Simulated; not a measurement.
Reactions of `C=C(Cl)OC`.

Gas-phase electronic energies from the program, PBE0-D4/def2-TZVP geometries. CBS: MP2 limit from def2 TZ/QZ plus the TZ coupled-cluster correction, frozen cores. This one scheme is used for every species. Functionals use def2-TZVPP. For Ge outer-core shells are correlated without core-valence functions, which leaves a few kJ/mol of doubt a bond. Scalar relativity is left out up to krypton. One conformer a species, not always the lowest.

```
                                              reaction  MP2/CBS(def2) (kcal/mol)  B2PLYP (kcal/mol)  HF/CBS(def2) (kcal/mol)  CCSD/CBS(def2) (kcal/mol)  CCSD(T)/CBS(def2) (kcal/mol)
            `C=C(Cl)OC` + `CCO` → `C=C(Cl)OCC` + CH₃OH                      -0.6               -0.2                     -0.4                       -0.4                          -0.5
`C=C(Cl)OC` + `[SH][GeH3]` → `C[S][GeH3]` + `C=C(O)Cl`                      -8.8               -6.4                     -4.9                       -7.3                          -7.4
                  `C=C(Cl)OC` + H₂O → `C=C(O)OC` + HCl                      -3.2               -6.1                     -9.9                       -5.4                          -4.6
              `C=C(Cl)OC` + `BS` → `BSC(=C)Cl` + CH₃OH                      -3.0                0.5                      3.5                       -0.7                          -1.2
                  `C=C(Cl)OC` + CH₄ → `C=C(C)OC` + HCl                      -8.5               -7.8                    -10.2                       -9.7                          -9.0
           `C=C(Cl)OC` + `C#CS` → `C#CSC` + `C=C(O)Cl`                     -12.5              -10.4                     -9.2                      -10.7                         -10.8
```

Largest T1 diagnostic: 0.015, for `BS`.

Wall-clock times of runs on species here (2 to 13 atoms): PBE0-D4/def2-TZVPP single point (16 runs), 0.2 to 7 s each on 2 to 4 threads, plus one NVIDIA H100 GPU for one of the runs; PBE0-D4/def2-TZVP vibrational analysis (13 runs), 0.8 s to 2.7 min each on 2 to 4 threads. They ran on various AMD EPYC, Arm Neoverse and Intel Xeon processors (where recorded). Some hosts and some GPUs were shared with other jobs. The program was a development build.
